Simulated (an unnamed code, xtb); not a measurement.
One start, two levels: [disilazane]+ (intended: bonds 1 H–N, 6 H–Si, 2 N–Si), torsions set: Si1-N2-Si3-H8 = 0 deg, H4-Si1-N2-Si3 = 120 deg.

```xyz
10

Si    -0.1924     1.4941    -0.4523
N     -0.5742    -0.1564    -0.0966
Si     0.4228    -1.4013     0.5762
H     -0.4090     1.6450    -1.8915
H     -1.0998     2.3212     0.3383
H      1.1990     1.8243    -0.1181
H     -1.3767    -0.5042    -0.5960
H      1.7813    -0.9253     0.8665
H      0.4696    -2.4560    -0.4370
H     -0.2208    -1.8418     1.8108
```
Charge +1, spin multiplicity 2.

With GFN2-xTB (xtb 6.7.1) the first stationary point (minimum) lies 3.80 kcal/mol below the start; the intended bonds are there; point group C2v.

Q: What does PBE0/def2-TZVP, unrestricted in the unnamed code give from the same start?

A: The same connectivity: the first stationary point (probably a shallow saddle point (48i cm⁻¹; another run reaches a lower structure with the same bonds); C2v, probably held by the symmetry of the start) lies 7.34 kcal/mol below the start; after following the imaginary mode down by a further 0.06 kcal/mol, the intended bonds are there; point group C2.
Distances (Å): Si1–N2 1.815, Si1–H4 1.488, Si1–H5 1.477, Si1–H6 1.473, N2–Si3 1.815, N2–H7 1.023, Si3–H8 1.473, Si3–H9 1.477, Si3–H10 1.488; angles (°): N2–Si1–H4 100.5, N2–Si1–H5 105.1, N2–Si1–H6 105.3, H4–Si1–H5 113.1, H4–Si1–H6 114.1, H5–Si1–H6 116.6, Si1–N2–Si3 129.6, Si1–N2–H7 115.2, Si3–N2–H7 115.2, N2–Si3–H8 105.3, N2–Si3–H9 105.1, N2–Si3–H10 100.5, H8–Si3–H9 116.6, H8–Si3–H10 114.1 (the first ones only). GFN2-xTB: This xTB method has no spin polarisation; the multiplicity only sets the occupations.
PBE0: <S²> = 0.76. Bonds are judged by distance (1.2 times the sum of covalent radii, 1.32 for bridging hydrogen, 1.5 where pieces are held stiffly; atoms across a flat four-ring of two O, N, S or halogen bridges, and doubly bridged s-block atoms, are not joined).
